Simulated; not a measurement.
# C4H8AlF: where a starting geometry ends

The starting geometry of this gas-phase singlet was optimised with GFN2-xTB; its bonds are those of `C=C[CH2][Al]([CH3])[F]`.

```yaml
atoms:
  - { symbol: C, position_ang: [-1.0123, -2.2621, 0.4782] }
  - { symbol: C, position_ang: [-0.0243, -1.4357, 0.1719] }
  - { symbol: C, position_ang: [0.1264, -0.7318, -1.1280] }
  - { symbol: C, position_ang: [-1.4339, 2.0313, 0.5304] }
  - { symbol: Al, position_ang: [-0.4642, 1.1905, -0.9851] }
  - { symbol: F, position_ang: [-0.0745, 2.1250, -2.2965] }
  - { symbol: H, position_ang: [-1.0809, -2.7384, 1.4411] }
  - { symbol: H, position_ang: [-1.7934, -2.4953, -0.2274] }
  - { symbol: H, position_ang: [0.7393, -1.2232, 0.9109] }
  - { symbol: H, position_ang: [-0.4575, -1.2410, -1.9054] }
  - { symbol: H, position_ang: [1.1744, -0.7506, -1.4555] }
  - { symbol: H, position_ang: [-2.2685, 2.6465, 0.1818] }
  - { symbol: H, position_ang: [-1.8343, 1.2871, 1.2214] }
  - { symbol: H, position_ang: [-0.7865, 2.6949, 1.1109] }
```

Problem. Predict what it relaxes into with PBE-D3(BJ)/def2-SVP.

Solution. A new bond forms, giving a structure given below by its coordinates. Contacts that close: C2–Al5 (2.90 → 2.23 Å).

The energy falls by 0.27 eV over 55 steps:

| step | E − E(last) (eV) |
| --- | --- |
| 1 | 0.269 |
| 7 | 0.147 |
| 13 | 0.147 |
| 19 | 0.147 |
| 25 | 0.146 |
| 31 | 0.141 |
| 37 | 0.103 |
| 43 | 0.015 |
| 49 | 0.000 |
| 55 | 0.000 |

Final geometry (Å):

```
atom    x (Å)    y (Å)    z (Å)
   C  -0.5513  -1.4462   0.8655
   C   0.1908  -1.4303  -0.2943
   C  -0.2356  -0.8356  -1.5718
   C  -1.8477   1.6566   0.2204
  Al  -0.2060   0.7624  -0.3477
   F   1.2935   1.4853  -0.0391
   H  -0.0993  -1.7523   1.8199
   H  -1.6419  -1.2779   0.8589
   H   1.2701  -1.6545  -0.1960
   H  -1.2911  -1.0147  -1.8538
   H   0.4640  -0.9540  -2.4138
   H  -1.9733   2.6078  -0.3383
   H  -2.7511   1.0395   0.0397
   H  -1.8115   1.9110   1.2991
```

The end wasn't checked by frequencies. Run with an electronic-structure code, 4.5 min on 2 threads of AMD EPYC (Zen 3) (shared host).
